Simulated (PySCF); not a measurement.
Here is a job for PySCF on methylamine with one C–H bond (C1–H6) stretched to 1.3 times its length.
```python
from pyscf import gto, scf, dft

mol = gto.Mole()
mol.atom = '''
    C     0.06015742    0.70059241   -0.00131411
    N     0.03966195   -0.75172453    0.00299697
    H    -0.93451955    1.16943137   -0.01795391
    H    -0.46398692   -1.09295311    0.81518120
    H    -0.43905591   -1.09816464   -0.82195807
    H     0.74380200    1.14561080    1.15650234
    H     0.61294631    1.03728935   -0.87767727
'''
mol.basis = '3-21g'
mol.verbose = 4
mol.build()

mf = dft.RKS(mol)
mf.xc = 'lda,vwn'
mf.kernel()
```

Problem. What HOMO-LUMO gap does SVWN5/3-21G run with PySCF give?

Solution. 5.41 eV

Problem. What is the computed dipole moment (SVWN5/3-21G)?

Solution. 1.73 D

Problem. What is the computed total energy (SVWN5/3-21G)?

Solution. -94.4340 Eh

Problem. What nuclear repulsion energy does SVWN5/3-21G give?

Solution. 41.1984 Eh

Problem. What Mulliken (on the basis functions themselves) charges in atom order does SVWN5/3-21G give?

Solution. C1 -0.42, N2 -0.65, H3 0.18, H4 0.28, H5 0.28, H6 0.11, H7 0.23
